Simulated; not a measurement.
C₂H₄BN. The species carries charge 0 and has multiplicity 1. The bonds changed during the relaxation, so this is another structure than the one it started from.

```xyz
8

B    -0.030    0.688    0.720
C    -0.128   -0.832    0.745
N    -0.101   -1.721   -0.078
C     0.058   -0.268   -0.742
H    -1.056    1.282    0.844
H     1.017    1.151    1.055
H     1.047   -0.209   -1.178
H    -0.807   -0.092   -1.366
```

(1) List the harmonic frequencies (cm⁻¹, unscaled) at PBE0-D4/def2-TZVP. (An estimate is asked.)

(2) Is this a minimum?

(3) Give the ideal-gas thermochemistry at 298.15 K and 1 bar (rigid rotor, harmonic oscillator; point group Cs, symmetry number 1).

(4) And at 400, 500, 600, 800 and 1000 K?

## Answers

(1) Computed: 345, 354, 565, 728, 826, 833, 919, 975, 978, 1076, 1101, 1178, 1467, 1944, 2593, 2683, 3159, 3284.

(2) Yes, all 18 modes are real.

(3) Zero-point energy 149.6 kJ/mol; H(298) − E = 163.1 kJ/mol; entropy 270.9 J/(mol·K), of which translation 158.3, rotation 95.8, vibration 16.8; G(298) − E = 82.3 kJ/mol.

(4) 
```json
{"T (K)": "400", "H − E (kJ/mol)": "171.0", "S (J/mol/K)": "293.6", "G − E (kJ/mol)": "53.5"}
{"T (K)": "500", "H − E (kJ/mol)": "180.3", "S (J/mol/K)": "314.5", "G − E (kJ/mol)": "23.1"}
{"T (K)": "600", "H − E (kJ/mol)": "191.0", "S (J/mol/K)": "333.8", "G − E (kJ/mol)": "-9.3"}
{"T (K)": "800", "H − E (kJ/mol)": "215.1", "S (J/mol/K)": "368.5", "G − E (kJ/mol)": "-79.6"}
{"T (K)": "1000", "H − E (kJ/mol)": "242.1", "S (J/mol/K)": "398.6", "G − E (kJ/mol)": "-156.4"}
```

Wall-clock times of runs on this molecule (8 atoms): PBE0-D4/def2-TZVP relaxation, 25 s; PBE0-D4/def2-TZVP vibrational analysis, 69 s. They ran on 2 threads of Arm Neoverse V2. The hosts were shared, so the times are rough. The program was a development build.
